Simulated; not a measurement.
Computed with an electronic-structure code on PBE0-D4/def2-TZVP structures; ΔE is electronic, products minus reactants. CCSD(T)/CBS is the MP2 limit (def2-TZVPP, def2-QZVPP) plus CCSD(T) − MP2 in def2-TZVPP, frozen cores. This one scheme is used for every species. DFT in def2-TZVPP. For Se outer-core shells are correlated without core-valence functions, which leaves a few kJ/mol of doubt a bond. Scalar relativity is left out up to krypton. One conformer a species, not always the lowest.

`CC(=N)[SeH]` + H₂ → H₂Se + `CC=N`  (hydrogenolysis of the Se–C bond)

`CC(=N)[SeH]`:

```xyz
9

C    -1.019   -0.056   -0.229
C     0.470    0.044   -0.262
N     1.100    0.138   -1.347
Se    1.366    0.022    1.457
H    -1.446    0.774    0.340
H    -1.330   -0.985    0.255
H    -1.398   -0.032   -1.250
H     2.109    0.199   -1.233
H     0.150   -0.104    2.269
```

H₂:

Z-matrix (Å, degrees):
```
H
H 1 0.746
```

H₂Se:

Cartesian coordinates in Å:
```
Se -0.009 -0.682 0.062
H 0.428 0.421 0.924
H -0.419 0.260 -0.986
```

`CC=N`:

Z-matrix (Å, degrees):
```
C
C 1 1.493
H 1 1.092 2 111.6
H 1 1.094 2 110.3 3 -121.2
H 1 1.094 2 110.3 3 121.2
N 2 1.263 1 127.9 3 0.0
H 2 1.095 1 115.5 3 -180.0
H 6 1.023 2 110.6 1 0.0
```

```csv
species,r2SCAN-D4 energy (Eh)
`CC(=N)[SeH]`,-2535.47707
H₂,-1.17130
H₂Se,-2402.73617
`CC=N`,-133.92287
```

Task: Work out ΔE.

Result: ΔE = (-2402.73617) + (-133.92287) − (-2535.47707) − (-1.17130) = -0.01067 Eh = -28.0 kJ/mol. CCSD(T)/CBS gives -37.7 kJ/mol.

Largest T1 diagnostic among the species: 0.012.

From BLYP to BHLYP (50 % exact exchange), in def2-TZVPP and without D4, ΔE moves by −16.5 kJ/mol. Leaving LDA and LC-ωPBE aside and taking each functional with its dispersion term where it has one, the values, not all of them listed here, spread over 28.2 kJ/mol, from BHLYP-D4 to revPBE-D4. LDA lies +5.9 kJ/mol from PBE without D4. At CCSD(T), def2-SVP lies −16.0 kJ/mol from the extrapolated value and def2-TZVPP −1.9 kJ/mol.

Wall times of runs on species here (2 to 9 atoms): revPBE-D4/def2-TZVPP single point (4 runs), 0.1 to 1.4 s each on 2 to 4 threads; PBE-D4/def2-TZVPP single point (4 runs), 0.1 to 1.7 s each on 2 to 4 threads; CCSD(T)/def2-QZVPP single point (2 runs), 0.15 to 7.5 s each on 2 threads; PBE0-D4/def2-TZVP vibrational analysis (4 runs), 0.15 to 84 s each on 2 to 4 threads. They ran on AMD EPYC 7R13 or Arm Neoverse V2 (where recorded). Some hosts were shared with other jobs. The program was a development build.
